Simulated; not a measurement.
A set of 12 reactions (redistribution), with CCSD(T)/CBS values in kJ/mol:

```tsv
reaction	ΔE
`OBCl` + `CC#[C][GeH3]` → `CC#CBO` + `[Cl][GeH3]`	-2.4
`[GeH3][GeH3]` + `[SiH3][SiH2][SiH2][GeH2][SiH2][GeH3]` → `[GeH3][SiH2][GeH2][SiH2][GeH2][GeH3]` + `[SiH3][SiH3]`	-17.6
`[CH3][GeH]([CH3])[Cl]` + `C[NH][GeH2][F]` → `[CH3][Ge]([CH3])([CH3])[Cl]` + `[NH2][GeH2][F]`	-81.7
`O[Si](O)(O)Cl` + `CC(C)[O][Sn][F]` → `O[Si](O)(F)Cl` + `CC(C)[O][Sn][OH]`	15.2
`CBO[SiH2][SiH3]` + `O=C[BH][GeH3]` → `[SiH3][SiH2][BH][GeH3]` + `CBOC=O`	73.1
`[NH2][Al]([F])[SiH3]` + `C#C[SiH2][GaH2]` → `C#[C][Al]([NH2])[F]` + `[SiH3][SiH2][GaH2]`	-31.6
`C[SiH](C)[AlH][NH2]` + `C=N[SiH2]F` → `C[SiH](C)[SiH2]F` + `C=[N][AlH][NH2]`	-9.9
`[GeH3][SiH]1CS1` + `Cl[SiH](Cl)Cl` → `Cl[SiH]1CS1` + `Cl[SiH](Cl)[GeH3]`	9.5
`C[SiH](C)[AlH][NH2]` + `BN([SiH3])[SiH2]C` → `BN([SiH2]C)[SiH](C)C` + `[NH2][AlH][SiH3]`	-26.7
`O[Si](O)(O)Cl` + `C=C[Si](N)(N)Cl` → `C=C[Si](O)(O)O` + `N[Si](N)(Cl)Cl`	1.5
`OBCl` + `C=C[SiH2]S[SiH](F)F` → `C=C[SiH2]B(O)Cl` + `F[SiH](F)S`	98.6
`C[CH2][AlH][OH]` + `C#COC[SiH3]` → `C#CO[CH2][AlH][OH]` + `CC[SiH3]`	-37.0
```

Computed with an electronic-structure code on PBE0-D4/def2-TZVP structures; ΔE is electronic, products minus reactants. CBS: MP2 limit from def2 TZ/QZ plus the TZ coupled-cluster correction, frozen cores. This one scheme is used for every species. DFT in def2-TZVPP. B3LYP here is the variant with VWN-RPA as its local correlation; programs differ in this. Elements past krypton have def2 core potentials. For Ga, Ge, Sn outer-core shells are correlated without core-valence functions, which leaves a few kJ/mol of doubt a bond. Scalar relativity is left out up to krypton. Each species was taken in one conformer, which may not be the lowest.

Task: Give the mean, mean absolute and largest difference (level minus CCSD(T)/CBS, kJ/mol) for: r2SCAN-D4, PBE0-D4, B3LYP-D4, ωB97M-V, PBE0, B3LYP, HF/def2-TZVPP, MP2/def2-TZVPP, CCSD/def2-TZVPP, CCSD(T)/def2-TZVPP, HF/def2-QZVPP, SCS-MP2/def2-QZVPP, MP2/CBS(def2), CCSD/CBS(def2). (Estimate.)

Result: Computed: 
```
             level  mean  mean absolute  largest
         r2SCAN-D4  -1.7            3.3     -7.1
           PBE0-D4  -1.4            4.1    -17.0
          B3LYP-D4   0.1            3.6    -10.0
           ωB97M-V  -0.6            1.9     -4.2
              PBE0  -1.3            4.8    -17.6
             B3LYP   0.3            5.5    -11.6
     HF/def2-TZVPP   1.5            5.4     14.1
    MP2/def2-TZVPP   0.0            2.9      7.2
   CCSD/def2-TZVPP  -0.5            1.5     -4.5
CCSD(T)/def2-TZVPP  -0.7            1.6     -4.3
     HF/def2-QZVPP   1.9            5.7     13.9
SCS-MP2/def2-QZVPP   1.3            2.1      7.3
     MP2/CBS(def2)   0.7            3.0     10.9
    CCSD/CBS(def2)   0.2            1.0      4.2
```

The largest T1 diagnostic in the set is 0.018, for `O=C[BH][GeH3]` (customary mark 0.02).

CCSD(T)/CBS is a level of theory with its own doubt, and the functionals carry their triple-zeta basis error, so these figures describe this set and don't rank the functionals.

Wall-clock times of runs on species here (5 to 21 atoms): PBE0-D4/def2-TZVPP single point (45 runs), 0.95 to 14 s each on 2 to 6 threads, plus one NVIDIA H100 GPU for 9 of the runs; r2SCAN-D4/def2-TZVPP single point (45 runs), 1.6 to 14 s each on 2 to 6 threads, plus one NVIDIA H100 GPU for 9 of the runs; CCSD(T)/def2-QZVPP single point (5 runs), 6.5 s to 4.8 min each on 2 threads, plus one NVIDIA H100 GPU for 4 of the runs; wB97M-V/def2-TZVPP single point (45 runs), 2.8 to 27 s each on 2 to 6 threads, plus one NVIDIA H100 GPU for 9 of the runs; PBE0-D4/def2-TZVP relaxation (45 runs), 4.6 s to 3.9 min each on 2 to 6 threads, plus one NVIDIA H100 GPU for 10 of the runs; PBE0-D4/def2-TZVP vibrational analysis (32 runs), 14 s to 6.3 min each on 2 to 4 threads, plus one NVIDIA H100 GPU for 2 of the runs. They ran on various AMD EPYC, Arm Neoverse and Intel Xeon processors (where recorded). Some hosts and some GPUs were shared, and the program was a development build.
